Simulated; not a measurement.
`C[Te]B(O)O` + `CBSCC` → `CCSB(O)O` + `CB[Te]C`  (redistribution)

Isolated molecules relaxed with PBE0-D4/def2-TZVP; ΔE leaves out vibrations. CCSD(T)/CBS adds triple-zeta CCSD(T) − MP2 to the extrapolated MP2 energy (def2 sets, frozen cores). DFT in def2-TZVPP. Elements past krypton have def2 core potentials. For Te outer-core shells are correlated without core-valence functions, which leaves a few kJ/mol of doubt a bond. One conformer a species, not always the lowest.

```tsv
level	ΔE (kJ/mol)	difference from CCSD(T)/CBS
PBE0-D4	-1.3	1.5
ωB97M-V	0.7	3.5
r2SCAN	-1.0	1.8
PBE0	0.7	3.5
HF/def2-TZVPP	2.9	5.7
MP2/def2-TZVPP	-2.3	0.5
CCSD(T)/def2-TZVPP	-3.1	-0.3
MP2/def2-QZVPP	-2.1	0.7
SCS-MP2/def2-QZVPP	-0.6	2.2
MP2/CBS(def2)	-2.0	0.8
CCSD(T)/CBS	-2.8	0
```

Largest T1 diagnostic among the species: 0.013.

In def2-TZVPP, CCSD(T) changes the Hartree–Fock value by −6.0 kJ/mol (the triples alone add −1.1 kJ/mol) and MP2 changes it by −5.2 kJ/mol. The D4 term adds −3.3 kJ/mol with B3LYP and −2.0 kJ/mol with PBE0; it sums over pairs of atoms, weighted by their polarisabilities, and B3LYP, whose exchange is more repulsive, gets the larger term.

B3LYP here is the variant with VWN-RPA as its local correlation; programs differ in this.

CCSD(T)/CBS has its own doubt, a few kJ/mol and more with outer-core shells, so smaller differences from it don't rank the levels.

Wall-clock times of runs on species here (10 to 14 atoms): PBE0-D4/def2-TZVPP single point (4 runs), 2.7 to 7.5 s each on 2 to 4 threads, plus one NVIDIA H100 GPU for one of the runs; CCSD(T)/def2-TZVPP single point (4 runs), 24 s to 5.7 min each on 2 to 4 threads, plus one NVIDIA H100 GPU for one of the runs. They ran on AMD EPYC 7R13 or Arm Neoverse V1 (where recorded). Some hosts and some GPUs were shared, and the program was a development build.
